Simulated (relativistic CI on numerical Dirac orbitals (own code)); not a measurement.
# At¹⁷⁺: computed level list

Computed by Dirac-Coulomb-Breit CI, separate exchange-only KLI orbitals for each configuration, model QED, unscaled Slater integrals (own radial code, finite nucleus).

Configuration list (outside the closed core [Kr] 4d10): 4f¹⁴5s²5p⁶, 4f¹⁴5s²5p⁵5d, 4f¹⁴5s5p⁶5d, 4f¹⁴5s²5p⁵5f, 4f¹⁴5s²5p⁵5g, 4f¹⁴5s5p⁶5f, 4f¹⁴5s²5p⁵6s, 4f¹³5s²5p⁶5d, 4f¹⁴5s²5p⁵6p, 4f¹⁴5s5p⁶5g, 4f¹⁴5s²5p⁵6d, 4f¹⁴5s5p⁶6s, 4f¹⁴5s²5p⁵7s, 4f¹³5s²5p⁶6s, 4f¹⁴5s5p⁶6p, 4f¹⁴5s²5p⁵6f, 4f¹⁴5s²5p⁵7p, 4f¹⁴5p⁶5d², 4f¹⁴5p⁵5d³, 4f¹⁴5p⁵5d²5f, 4f¹⁴5p⁵5d²5g, 4f¹⁴5p⁵5d²6s, 4f¹⁴5p⁶5f², 4f¹⁴5p⁵5d5f², 4f¹⁴5p⁵5f³, 4f¹⁴5p⁵5f²5g, 4f¹⁴5p⁵5f²6s. Double excitations out of closed p, d and f shells are left out; levels of such configurations are missing from the list, as are those of other unlisted configurations, and high levels can miss mixing partners. These lack a partner that the ground configuration has and come out too high: 4f¹³5s²5p⁶5d, 4f¹⁴5s²5p⁵6p, 4f¹⁴5s²5p⁵6d, 4f¹⁴5s²5p⁵7s, 4f¹³5s²5p⁶6s.

```csv
No.,Configuration,Term,J,E (cm⁻¹),%,jj configuration (%)
1,4f¹⁴5s²5p⁶,¹S,0,0,100,closed (100)
2,4f¹⁴5s²5p⁵5d,³P°,0,597336,100,5p3/2^3 5d3/2 (100)
3,4f¹⁴5s²5p⁵5d,³P°,1,613404,79,5p3/2^3 5d3/2 (89)
4,4f¹⁴5s²5p⁵5d,³F°,3,628149,60,5p3/2^3 5d3/2 (99)
5,4f¹⁴5s²5p⁵5d,³D°,2,633406,54,5p3/2^3 5d3/2 (97)
6,4f¹⁴5s²5p⁵5d,³F°,4,660367,100,5p3/2^3 5d5/2 (100)
7,4f¹⁴5s²5p⁵5d,¹D°,2,671238,50,5p3/2^3 5d5/2 (96)
8,4f¹⁴5s²5p⁵5d,³D°,3,693627,67,5p3/2^3 5d5/2 (99)
9,4f¹⁴5s²5p⁵5d,³D°,1,757169,51,5p3/2^3 5d5/2 (79)
10,4f¹⁴5s²5p⁵5d,³F°,2,908600,70,5p1/2 5p3/2^4 5d3/2 (99)
11,4f¹⁴5s²5p⁵5d,³P°,2,959862,41,5p1/2 5p3/2^4 5d5/2 (99)
12,4f¹⁴5s²5p⁵5d,³F°,3,968593,39,5p1/2 5p3/2^4 5d5/2 (100)
13,4f¹⁴5s²5p⁵5d,¹P°,1,999104,65,5p1/2 5p3/2^4 5d3/2 (89)
14,4f¹⁴5s²5p⁵6s,³P°,2,1286662,100,5p3/2^3 6s (100)
15,4f¹⁴5s²5p⁵6s,¹P°,1,1295004,65,5p3/2^3 6s (100)
16,4f¹⁴5s5p⁶5d,³D,1,1336423,68,5s 5d3/2 (68)
17,4f¹⁴5s5p⁶5d,³D,2,1353873,66,5s 5d3/2 (57)
18,4f¹⁴5s5p⁶5d,³D,3,1390648,65,5s 5d5/2 (65)
19,4f¹⁴5s²5p⁵5f,³G,5,1439511,100,5p3/2^3 5f7/2 (100)
20,4f¹⁴5s²5p⁵5f,³G,4,1439840,59,5p3/2^3 5f5/2 (99)
21,4f¹⁴5s5p⁶5d,¹D,2,1444341,76,5s 5d3/2 (39)
22,4f¹⁴5s²5p⁵5f,¹F,3,1452176,38,5p3/2^3 5f5/2 (93)
23,4f¹⁴5s²5p⁵6p,³P,1,1461955,36,5p3/2^3 6p1/2 (78)
24,4f¹⁴5s²5p⁵5f,³F,4,1463530,67,5p3/2^3 5f7/2 (99)
25,4f¹⁴5s²5p⁵5f,³D,1,1465063,54,5p3/2^3 5f5/2 (54)
26,4f¹⁴5s²5p⁵6p,³D,2,1466183,29,5p3/2^3 6p1/2 (57)
27,4f¹⁴5s²5p⁵5f,³F,2,1471890,29,5p3/2^3 5f5/2 (43)
28,4f¹⁴5s5p⁶5d,³D,3,1479229,32,5p3/2^3 5f7/2 (64)
29,4f¹⁴5s²5p⁵5f,¹D,2,1490381,39,5p3/2^3 5f7/2 (69)
30,4f¹⁴5s²5p⁵6p,¹P,1,1568346,56,5p3/2^3 6p3/2 (98)
```

Energies count from the lowest computed level; ° marks odd parity. Filled j subshells are mostly left out of the jj labels.

The mean weight of the leading LS term, summed over parents, in these 30 levels is 62 %, and that of the leading jj configuration (from the same eigenvectors) 84 %, so jj coupling describes them better and the LS labels are nominal.

At this charge energies of transitions that change n are usually good to better than 1 %, and those within a shell (Δn = 0) to a few per cent.

LS names give the leading component of a level, which can be under half, so a name can repeat, a term be missing and a line seem to break the LS rules.

Time and hardware: the run behind this took 5.4 s of wall time on one thread of Intel Xeon Platinum 8488C (Sapphire Rapids). The host was shared with other jobs, which can slow a run.
